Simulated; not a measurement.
## Molecular dynamics of F2H3NSi

Input:

```yaml
crystal:
  periodic: [false, false, false]
  atoms:
    - { symbol: Si, position_ang: [-0.267218, -0.934956, -0.323699] }
    - { symbol: F, position_ang: [0.973989, -1.258478, -1.300083] }
    - { symbol: F, position_ang: [-1.460665, -0.421138, -1.278105] }
    - { symbol: H, position_ang: [-0.256276, -0.4513, 1.233535] }
    - { symbol: "N", position_ang: [0.202916, 0.671636, 0.502414] }
    - { symbol: H, position_ang: [-0.366926, 1.514926, 0.440712] }
    - { symbol: H, position_ang: [1.174279, 0.87931, 0.725227] }
basis:
  gaussian: { orbitals: "6-31G*" }
hamiltonian:
  xc: r2scanh
md:
  timestep: 0.5
  n_steps: 200
  ensemble: nve
  temperature: 300.0
  initial_velocities: maxwell_boltzmann
  seed: 8044
```

Run as:

```bash
$ dft run input.yaml --threads 2 --pin off --max-ram 3072MiB --backend cpu --events-out ev --progress --plain --runs-dir out
```

It starts at the highest image of a converged band. Of that band: Neighbouring images differ by up to 2.0 eV, so the band resolves the path poorly. A vibrational analysis at the climbing image gives one clearly imaginary mode, 1476i cm⁻¹: a first-order saddle point.

Output, in part (one step line in 4, the closing report, with atoms numbered from 0):

```
md step     0: t =     0.00 fs  T =   300.0 K  F+E_penalty+E_count = -14846.33181030 eV  E_kin = 0.193890 eV  conserved = -14846.13792030 eV  (26 SCF iters)
md step     4: t =     2.00 fs  T =   222.9 K  F+E_penalty+E_count = -14846.28087990 eV  E_kin = 0.144068 eV  conserved = -14846.13681188 eV  (25 SCF iters)
md step     8: t =     4.00 fs  T =   223.1 K  F+E_penalty+E_count = -14846.28146818 eV  E_kin = 0.144184 eV  conserved = -14846.13728382 eV  (26 SCF iters)
md step    12: t =     6.00 fs  T =   194.1 K  F+E_penalty+E_count = -14846.26273785 eV  E_kin = 0.125425 eV  conserved = -14846.13731327 eV  (27 SCF iters)
md step    16: t =     8.00 fs  T =   185.1 K  F+E_penalty+E_count = -14846.25647864 eV  E_kin = 0.119627 eV  conserved = -14846.13685190 eV  (27 SCF iters)
md step    20: t =    10.00 fs  T =   295.3 K  F+E_penalty+E_count = -14846.32810171 eV  E_kin = 0.190872 eV  conserved = -14846.13723021 eV  (27 SCF iters)
md step    24: t =    12.00 fs  T =   460.6 K  F+E_penalty+E_count = -14846.43371208 eV  E_kin = 0.297715 eV  conserved = -14846.13599702 eV  (27 SCF iters)
md step    28: t =    14.00 fs  T =  1035.8 K  F+E_penalty+E_count = -14846.80612990 eV  E_kin = 0.669431 eV  conserved = -14846.13669907 eV  (25 SCF iters)
md step    32: t =    16.00 fs  T =  1937.4 K  F+E_penalty+E_count = -14847.38836632 eV  E_kin = 1.252138 eV  conserved = -14846.13622835 eV  (25 SCF iters)
md step    36: t =    18.00 fs  T =  3232.4 K  F+E_penalty+E_count = -14848.22847286 eV  E_kin = 2.089082 eV  conserved = -14846.13939046 eV  (25 SCF iters)
md step    40: t =    20.00 fs  T =  4132.1 K  F+E_penalty+E_count = -14848.81142871 eV  E_kin = 2.670591 eV  conserved = -14846.14083806 eV  (25 SCF iters)
md step    44: t =    22.00 fs  T =  4175.9 K  F+E_penalty+E_count = -14848.83909465 eV  E_kin = 2.698861 eV  conserved = -14846.14023389 eV  (24 SCF iters)
md step    48: t =    24.00 fs  T =  3586.9 K  F+E_penalty+E_count = -14848.45763352 eV  E_kin = 2.318216 eV  conserved = -14846.13941763 eV  (24 SCF iters)
md step    52: t =    26.00 fs  T =  2761.2 K  F+E_penalty+E_count = -14847.92203191 eV  E_kin = 1.784564 eV  conserved = -14846.13746763 eV  (25 SCF iters)
md step    56: t =    28.00 fs  T =  2191.3 K  F+E_penalty+E_count = -14847.55439553 eV  E_kin = 1.416237 eV  conserved = -14846.13815835 eV  (25 SCF iters)
md step    60: t =    30.00 fs  T =  1760.0 K  F+E_penalty+E_count = -14847.27502390 eV  E_kin = 1.137460 eV  conserved = -14846.13756408 eV  (25 SCF iters)
md step    64: t =    32.00 fs  T =  1530.3 K  F+E_penalty+E_count = -14847.12828446 eV  E_kin = 0.989050 eV  conserved = -14846.13923410 eV  (25 SCF iters)
md step    68: t =    34.00 fs  T =  1040.1 K  F+E_penalty+E_count = -14846.81156032 eV  E_kin = 0.672236 eV  conserved = -14846.13932390 eV  (26 SCF iters)
md step    72: t =    36.00 fs  T =   642.5 K  F+E_penalty+E_count = -14846.54906962 eV  E_kin = 0.415231 eV  conserved = -14846.13383876 eV  (27 SCF iters)
md step    76: t =    38.00 fs  T =  1918.5 K  F+E_penalty+E_count = -14847.37957800 eV  E_kin = 1.239947 eV  conserved = -14846.13963111 eV  (27 SCF iters)
md step    80: t =    40.00 fs  T =  3276.8 K  F+E_penalty+E_count = -14848.26055197 eV  E_kin = 2.117813 eV  conserved = -14846.14273900 eV  (25 SCF iters)
md step    84: t =    42.00 fs  T =  3367.6 K  F+E_penalty+E_count = -14848.31664859 eV  E_kin = 2.176501 eV  conserved = -14846.14014743 eV  (25 SCF iters)
md step    88: t =    44.00 fs  T =  2915.6 K  F+E_penalty+E_count = -14848.02204065 eV  E_kin = 1.884362 eV  conserved = -14846.13767884 eV  (25 SCF iters)
md step    92: t =    46.00 fs  T =  2669.7 K  F+E_penalty+E_count = -14847.86323702 eV  E_kin = 1.725442 eV  conserved = -14846.13779535 eV  (24 SCF iters)
md step    96: t =    48.00 fs  T =  2703.9 K  F+E_penalty+E_count = -14847.88505231 eV  E_kin = 1.747540 eV  conserved = -14846.13751251 eV  (25 SCF iters)
md step   100: t =    50.00 fs  T =  3063.5 K  F+E_penalty+E_count = -14848.11836285 eV  E_kin = 1.979955 eV  conserved = -14846.13840833 eV  (25 SCF iters)
md step   104: t =    52.00 fs  T =  3425.3 K  F+E_penalty+E_count = -14848.35470512 eV  E_kin = 2.213791 eV  conserved = -14846.14091436 eV  (24 SCF iters)
md step   108: t =    54.00 fs  T =  2932.3 K  F+E_penalty+E_count = -14848.03975027 eV  E_kin = 1.895144 eV  conserved = -14846.14460596 eV  (25 SCF iters)
md step   112: t =    56.00 fs  T =  1076.8 K  F+E_penalty+E_count = -14846.82981786 eV  E_kin = 0.695913 eV  conserved = -14846.13390480 eV  (25 SCF iters)
md step   116: t =    58.00 fs  T =   775.7 K  F+E_penalty+E_count = -14846.63963839 eV  E_kin = 0.501318 eV  conserved = -14846.13832036 eV  (26 SCF iters)
md step   120: t =    60.00 fs  T =  1295.7 K  F+E_penalty+E_count = -14846.97750963 eV  E_kin = 0.837386 eV  conserved = -14846.14012358 eV  (25 SCF iters)
md step   124: t =    62.00 fs  T =  1389.6 K  F+E_penalty+E_count = -14847.03592993 eV  E_kin = 0.898113 eV  conserved = -14846.13781691 eV  (26 SCF iters)
md step   128: t =    64.00 fs  T =  1615.6 K  F+E_penalty+E_count = -14847.18157363 eV  E_kin = 1.044183 eV  conserved = -14846.13739072 eV  (25 SCF iters)
md step   132: t =    66.00 fs  T =  2190.0 K  F+E_penalty+E_count = -14847.55319474 eV  E_kin = 1.415389 eV  conserved = -14846.13780531 eV  (25 SCF iters)
md step   136: t =    68.00 fs  T =  3018.1 K  F+E_penalty+E_count = -14848.08873918 eV  E_kin = 1.950588 eV  conserved = -14846.13815108 eV  (25 SCF iters)
md step   140: t =    70.00 fs  T =  3916.1 K  F+E_penalty+E_count = -14848.67054998 eV  E_kin = 2.530957 eV  conserved = -14846.13959255 eV  (25 SCF iters)
md step   144: t =    72.00 fs  T =  4411.4 K  F+E_penalty+E_count = -14848.99237722 eV  E_kin = 2.851062 eV  conserved = -14846.14131566 eV  (24 SCF iters)
md step   148: t =    74.00 fs  T =  3968.5 K  F+E_penalty+E_count = -14848.70511162 eV  E_kin = 2.564870 eV  conserved = -14846.14024187 eV  (25 SCF iters)
md step   152: t =    76.00 fs  T =  2807.9 K  F+E_penalty+E_count = -14847.95252335 eV  E_kin = 1.814714 eV  conserved = -14846.13780984 eV  (28 SCF iters)
md step   156: t =    78.00 fs  T =  1679.5 K  F+E_penalty+E_count = -14847.22183291 eV  E_kin = 1.085444 eV  conserved = -14846.13638916 eV  (29 SCF iters)
md step   160: t =    80.00 fs  T =  1051.0 K  F+E_penalty+E_count = -14846.81627751 eV  E_kin = 0.679246 eV  conserved = -14846.13703129 eV  (29 SCF iters)
md step   164: t =    82.00 fs  T =   767.2 K  F+E_penalty+E_count = -14846.63245597 eV  E_kin = 0.495871 eV  conserved = -14846.13658489 eV  (26 SCF iters)
md step   168: t =    84.00 fs  T =   921.3 K  F+E_penalty+E_count = -14846.73238525 eV  E_kin = 0.595444 eV  conserved = -14846.13694145 eV  (25 SCF iters)
md step   172: t =    86.00 fs  T =  1472.2 K  F+E_penalty+E_count = -14847.08833023 eV  E_kin = 0.951514 eV  conserved = -14846.13681650 eV  (25 SCF iters)
md step   176: t =    88.00 fs  T =  2399.0 K  F+E_penalty+E_count = -14847.68789289 eV  E_kin = 1.550457 eV  conserved = -14846.13743617 eV  (25 SCF iters)
md step   180: t =    90.00 fs  T =  3481.8 K  F+E_penalty+E_count = -14848.38965374 eV  E_kin = 2.250264 eV  conserved = -14846.13938949 eV  (24 SCF iters)
md step   184: t =    92.00 fs  T =  4134.9 K  F+E_penalty+E_count = -14848.81197695 eV  E_kin = 2.672411 eV  conserved = -14846.13956570 eV  (25 SCF iters)
md step   188: t =    94.00 fs  T =  4183.7 K  F+E_penalty+E_count = -14848.84421386 eV  E_kin = 2.703932 eV  conserved = -14846.14028150 eV  (25 SCF iters)
md step   192: t =    96.00 fs  T =  3566.2 K  F+E_penalty+E_count = -14848.44347652 eV  E_kin = 2.304858 eV  conserved = -14846.13861890 eV  (24 SCF iters)
md step   196: t =    98.00 fs  T =  2786.3 K  F+E_penalty+E_count = -14847.93844658 eV  E_kin = 1.800773 eV  conserved = -14846.13767333 eV  (25 SCF iters)
md step   200: t =   100.00 fs  T =  2159.5 K  F+E_penalty+E_count = -14847.53350441 eV  E_kin = 1.395696 eV  conserved = -14846.13780803 eV  (27 SCF iters)
Total energy: -14847.53351269 eV, -545.6367925718 hartree
Atom 0 at    -0.265378    -0.919883    -0.298516 Å, force     1.870876     2.865976     1.529750 eV/Å
Atom 1 at     1.048530    -1.238097    -1.250528 Å, force    -1.881208    -1.081958     0.928433 eV/Å
Atom 2 at    -1.483957    -0.352520    -1.243819 Å, force     0.572940    -1.774575     0.766177 eV/Å
Atom 3 at    -0.416663    -1.444079     1.343905 Å, force    -0.257352    -0.869214    -3.092034 eV/Å
Atom 4 at     0.191974     0.619785     0.310765 Å, force    -0.156167     0.262873    -0.247047 eV/Å
Atom 5 at    -0.616292     1.205310     0.290106 Å, force    -0.316469     0.858181    -0.024858 eV/Å
Atom 6 at     0.718891     0.804824     1.146726 Å, force     0.167379    -0.261282     0.139578 eV/Å
Dipole moment:    -0.213601    -0.143233     0.476587 e Å
```

The run went to its last step. The conserved energy stayed within 0.96 meV per atom of its start (net change 0.016 meV per atom), so the integration is sound. The system heated up, since it started high on the potential surface and ran downhill. A run of 0.1 ps of so small a system gives no equilibrium averages. The orbitals stay closed-shell, which can raise the energy where a bond breaks towards radicals; this wasn't checked here.

The step under study would form Si1–H4, Si1–N5 and break H4–N5. These pairs go: Si1–H4 1.63 → 1.73 Å, Si1–N5 1.87 → 1.72 Å, H4–N5 1.42 → 2.39 Å. In the last frame they stand as after the step (other bonds may differ from the relaxed reactants and products). These pairs come and go: their bonding changes 6 times, last at 70 of 100 fs, so the outcome isn't settled. It ends as one piece, F2H3NSi. Pairs count as bonded within 1.25 times the sum of covalent radii (0.12 Å more for H–H).

Last frame:

```xyz
7
Properties=species:S:1:pos:R:3
Si -0.265 -0.920 -0.298
F 1.048 -1.238 -1.250
F -1.484 -0.352 -1.244
H -0.417 -1.444 1.344
N 0.192 0.620 0.311
H -0.616 1.205 0.290
H 0.719 0.805 1.147
```

The run took 3.5 min on 2 threads of Intel(R) Xeon(R) Platinum 8559C (Emerald Rapids), on a shared host, peak memory 0.16 GiB.
